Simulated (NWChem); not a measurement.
Isomers of C2H3FN2Si, each optimised at B3LYP/6-31G* with NWChem, gas phase unless a solvent is named. Flexible species stand in one conformer each, which need not be the lowest. Pople sets run with spherical d functions. Relative energies count from the lowest isomer at each level and are electronic, without zero-point energy, on those geometries.

A: N#C/N=C\[SiH2]F
B: N1=C[Si@@H](F)N=C1
C: N#C/C=N/[SiH2]F
D: F[SiH]1N=CC=N1

| quantity | A | B | C | D |
|---|---|---|---|---|
| relative energy, PBE/def2-TZVP (kcal/mol) | … | 13.2 | 16.1 | 0.0 |
| relative energy, B3LYP/def2-TZVP (kcal/mol) | … | 14.3 | 12.3 | 0.0 |
| relative energy, TPSSh/def2-TZVP (kcal/mol) | … | 13.9 | 14.9 | 0.0 |
| orbital gap (eV), B3LYP/6-31G* | … | 4.55 | 5.46 | 4.91 |

Question: What belongs in the gaps?

Answer: 
- relative energy, PBE/def2-TZVP (kcal/mol), A: 33.9
- relative energy, B3LYP/def2-TZVP (kcal/mol), A: 32.9
- relative energy, TPSSh/def2-TZVP (kcal/mol), A: 34.4
- orbital gap (eV), B3LYP/6-31G*, A: 5.01
